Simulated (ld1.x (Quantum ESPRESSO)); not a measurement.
# Scattering properties, TM potential for fluorine

```
Element                 : F
Generator               : ld1.x (Quantum ESPRESSO) 7.5
Type                    : norm-conserving Troullier–Martins (Kleinman–Bylander form)
Functional              : PBE
Relativity              : scalar-relativistic
Frozen core             : [He]
Valence charge          : 7
Reference configuration : 2s2 2p5
Partial waves           : 2s (bound): rc 0.80 bohr; 2p (bound): rc 1.90 bohr; 3d channel at 0.25 Ry: rc 1.65 bohr
Local potential         : all-electron potential smoothed inside 0.95 bohr (lloc = -1)
Core correction         : a·sin(br)/r model core, default radius (core density twice the valence density)
```

The phase is arctan(r·u′/u) with u = r·R(r), unwrapped; energies in Ry, scanned from -4 to 5 Ry. A pole is an energy at which the radial function vanishes at the test radius. The pseudo phase is shifted by a multiple of π to meet the all-electron one at the reference energy, and phase errors are pseudo minus all-electron; the curves can meet again beyond the range given. Levels narrower than the energy grid can be missing from the lists of poles.

**Question.** For each channel, where are the poles, and over which energies does the pseudopotential scatter like the atom?

**Answer.**

```
channel  radius (bohr)  reference energy (Ry)  poles, all-electron  poles, pseudo  unbroken range about the reference energy with phases within 0.05 rad  phase error 1 Ry above the reference energy (rad)
      s           2.06                  -2.20                -1.93          -1.93                                                        the whole range                                             -0.000
      p           2.06                  -0.82                -0.46          -0.45                                                              below 1.5                                             +0.008
      d           2.06                   0.25                 none           none                                                        the whole range                                             +0.000
```

Phases in the p channel:

```csv
E (Ry),all-electron,pseudo
-4.00,1.321,1.321
-3.52,1.301,1.302
-3.04,1.276,1.277
-2.56,1.240,1.241
-2.08,1.181,1.183
-1.60,1.052,1.056
-1.12,0.434,0.440
-0.64,-1.407,-1.406
-0.16,-1.702,-1.697
0.32,-1.821,-1.811
0.80,-1.920,-1.902
1.28,-2.042,-2.006
1.76,-2.232,-2.154
2.24,-2.595,-2.405
2.72,-3.258,-2.873
3.20,-3.897,-3.528
3.68,-4.234,-4.007
4.16,-4.408,-4.261
4.64,-4.510,-4.404
```

Cost: the run behind this took 1.8 s of wall time on one thread (processor not recorded).
